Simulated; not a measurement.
Species: U14+. Configuration: [Xe] 4f14 5d10.

Method: scalar-relativistic Kohn-Sham, MS2 meta-GGA, spin-polarised, spherical densities, finite nucleus; meta-GGA in the generalised Kohn-Sham scheme; Fermi nuclear charge, rms radius 5.8571 fm; computed with a radial shooting solver on a logarithmic mesh with Libxc functionals.

Energy parts (hartree):
total: -27909.7731
kinetic: 32786.8726
electron-nucleus: -69952.0203
Hartree: 9717.3325
exchange-correlation: -461.9579

Orbitals (lengths in bohr, moments of r in powers of bohr; <r^-3> diverges for s and p1/2; r(max) is where P^2 peaks):
\begin{tabular}{lrrrrrr}
orbital & occ. & eigenvalue (hartree) & <r^2> & <r^-3> & r(max) & <1/r> \\ \hline
1s & 2 & -4271.039 & 0.0002618 & - & 0.008125 & 122.6 \\
2s & 2 & -805.9882 & 0.003909 & - & 0.04828 & 28.91 \\
2p & 6 & -671.2182 & 0.003496 & 47490 & 0.04127 & 24.15 \\
3s & 2 & -210.0169 & 0.02502 & - & 0.1366 & 10.66 \\
3p & 6 & -172.5146 & 0.02684 & 11520 & 0.1394 & 9.322 \\
3d & 10 & -139.8985 & 0.02237 & 1280 & 0.1141 & 8.645 \\
4s & 2 & -59.87799 & 0.1154 & - & 0.3044 & 4.650 \\
4p & 6 & -47.58902 & 0.1345 & 3031 & 0.3250 & 4.099 \\
4d & 10 & -35.17477 & 0.1468 & 307.6 & 0.3281 & 3.704 \\
4f & 14 & -22.06126 & 0.1460 & 68.83 & 0.2852 & 3.362 \\
5s & 2 & -19.59900 & 0.4910 & - & 0.6319 & 2.100 \\
5p & 6 & -15.76081 & 0.6100 & 730.7 & 0.6998 & 1.834 \\
5d & 10 & -11.59578 & 0.7953 & 64.94 & 0.7807 & 1.570 \\
\end{tabular}

The highest occupied level is 5d at -315.54 eV. Summed over all electrons, <r^2> = 17.61 bohr^2, which gives a Langevin (diamagnetic) susceptibility term of -13.9 x 10^-6 cm^3/mol.

Timing: the calculation behind this took 0.33 s (wall time) on one thread (processor not recorded).
